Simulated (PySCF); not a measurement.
C4H7NSi, SMILES C/C(C#N)=C/[SiH3]. Heavy atoms are numbered as in [CH3:1]/[C:2]([C:3]#[N:4])=[CH:5]/[SiH3:6]. Hydrogens are named by the atom that carries them.

Geometry optimised at PBE0-D3(BJ)/def2-SVP. The geometry has at least one imaginary mode, so it is a saddle point at that level. The structure was generated by enumeration; whether it is a known compound was not checked.

All values below come from ωB97X/def2-TZVP (PySCF).

Atomic charges (e), one atom of each kind:

| atom | meta-Löwdin | IAO |
|---|---|---|
| C1 (CH3) | -0.33 | -0.41 |
| C2 | 0.03 | 0.01 |
| C3 | 0.10 | 0.13 |
| N4 | -0.21 | -0.24 |
| C5 (CH) | -0.34 | -0.41 |
| Si6 (SiH3) | 0.51 | 0.66 |
| H on C1 | 0.13 | 0.16 |
| H on C5 | 0.13 | 0.16 |
| H on Si6 | -0.10 | -0.13 |

Computed Mayer and Wiberg (Löwdin basis) orders of the bonds:
```csv
bond,Mayer,Wiberg
C1–C2,0.96,1.22
C2–C3,0.93,1.22
C3–N4,3.00,3.28
C2–C5,1.88,1.91
C5–Si6,0.92,1.12
```
